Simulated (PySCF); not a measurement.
Calculation: B3LYP-D3(BJ)/def2-TZVP (PySCF 2.14.0). Gas-phase values, no solvent. One relaxed conformer stands for a flexible species; it need not be the lowest. B3LYP has the VWN-RPA correlation part, as in Gaussian. 

Reference species (SMILES): `N(C)/B=N/[H]` (C–N–B–N torsion 81°) (neutral, multiplicity 1).

```json
{
 "HOMO": "-6.60 eV",
 "HOMO–LUMO gap": "6.82 eV",
 "LUMO": "0.22 eV"
}
```

After one change: the HOMO drops by 0.14 eV; the HOMO–LUMO gap increases by 0.21 eV; the LUMO rises by 0.06 eV.

Q: Which change was made? The new species is one of these.
A) `[H]/N=C/NB` (H–B–N–C torsion 0°, B–N–C–N torsion 0°)
B) `[H]/N=C\BN` (N–C–B–N torsion -180°, C–B–N–H torsion 0°)
C) `B=NCN` (B–N–C–N torsion -12°, N–C–N–H torsion -177°)
D) `B=C(N)N` (N–C–N–H torsion -64°, N–C–N–H torsion -64°)

A: C, `B=NCN` (B–N–C–N torsion -12°, N–C–N–H torsion -177°)
